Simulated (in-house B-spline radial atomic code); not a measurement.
Atomic self-consistent-field run: Md3+. Method: scalar-relativistic (X2C) B3LYP, spin-polarised, spherical fractional occupations, Fermi nucleus of rms radius 5.89206 fm. Calculated with a radial B-spline atomic code at the basis-set limit.

Command:
```bash
python run_scf.py task.json out
```
Settings (nuclear radius in fm, mass in u):
```
Z                101
configuration    [Rn] 5f12
hamiltonian      x2c
method           b3lyp
spin_polarised   True
nucleus          fermi
rms_radius       5.89206
atomic_mass      258.09843
speed_of_light   137.035999084
```

Output (hartree, bohr):
```
 radial grid: 77 intervals, B-splines of order 8, outer radius 51.8919 bohr

 iter        energy (Eh)    residual
    1      -35649.670524    2.13e+00
    2      -35654.247737    5.31e-01
    3      -35660.831606    1.25e-01
    4      -35661.032344    3.52e-02
    5      -35661.049318    1.47e-02
    6      -35661.052934    5.34e-03
    7      -35661.053565    2.71e-03
    8      -35661.053864    2.01e-04
    9      -35661.053865    7.88e-06
   10      -35661.053865    9.56e-07

 total energy                    -35661.05387
 kinetic                           46300.0870
 electron-nucleus                 -94456.5688
 Hartree                           13076.5617
 exact exchange                     -113.9916
 exchange-correlation               -467.1422

 orbital      occ     eigenvalue          <r>       <r^2>       <1/r>       r_max
 1s up      1.000     -5354.1412    0.0108053 0.000172381     175.218     0.00565
 1s down    1.000     -5354.1412    0.0108053 0.000172381     175.218     0.00565
 2s up      1.000     -1040.5694    0.0483579  0.00285017     42.6525     0.04129
 2s down    1.000     -1040.5689    0.0483578  0.00285016     42.6525     0.04129
 2p up      3.000      -842.4256    0.0464907  0.00267369     28.2108     0.03555
 2p down    3.000      -842.4251    0.0464906  0.00267367     28.2109     0.03555
 3s up      1.000      -271.8746     0.127276   0.0187201     14.7397      0.1186
 3s down    1.000      -271.8608     0.127274   0.0187193     14.7402      0.1186
 3p up      3.000      -217.6898     0.133066   0.0206845     10.9935      0.1229
 3p down    3.000      -217.6747     0.133063   0.0206836     10.9939      0.1229
 3d up      5.000      -173.2324      0.12301   0.0176869     9.73619      0.1015
 3d down    5.000      -173.2186     0.123005   0.0176855     9.73656      0.1014
 4s up      1.000       -74.0306     0.274577   0.0852989     6.15193      0.2633
 4s down    1.000       -74.0220     0.274586   0.0853028     6.15136      0.2633
 4p up      3.000       -56.2427     0.298201    0.101159     4.87674      0.2842
 4p down    3.000       -56.2353     0.298198    0.101153     4.87654      0.2842
 4d up      5.000       -39.4639     0.310092    0.110624     4.29424      0.2883
 4d down    5.000       -39.4555     0.310068    0.110599     4.29426      0.2883
 5s up      1.000       -18.0779     0.557652    0.347897     2.73464       0.535
 5s down    1.000       -18.0355     0.557205    0.347349     2.73791      0.5347
 5p up      3.000       -12.3016     0.629339    0.444815     2.21542      0.5961
 5p down    3.000       -12.2469     0.628779    0.444054     2.21812      0.5957
 4f up      7.000       -23.2026     0.299675    0.104182     3.93108       0.246
 4f down    7.000       -23.1868     0.299681    0.104175     3.93076      0.2461
 5d up      5.000        -6.5383     0.729943    0.605212     1.83288      0.6673
 5d down    5.000        -6.4689     0.729428     0.60448     1.83477      0.6667
 6s up      1.000        -3.4709      1.22037      1.6643     1.12665       1.117
 6s down    1.000        -3.4278      1.22447     1.67578     1.12152       1.119
 6p up      3.000        -2.0695      1.51577     2.58152    0.858305       1.346
 6p down    3.000        -2.0404      1.52469     2.61247    0.851987        1.35
 5f up      7.000        -1.4051      1.02761     1.27426     1.28885      0.8002
 5f down    5.000        -1.3064      1.04158     1.31647     1.27659      0.8016
```

Time taken, with all properties: 0.83 s on 1 thread of Arm Neoverse V1 (shared host).

Caution: exact exchange at fractional occupations of open shells leaves self-interaction of up to several eV.

One-electron X2C: radii and densities carry no picture-change correction, so inner-shell <1/r> comes out high (for 1s by about 2 % at Z = 33, 5 % at 54, 10 % at 75, 30 % at 118) and <r> low.
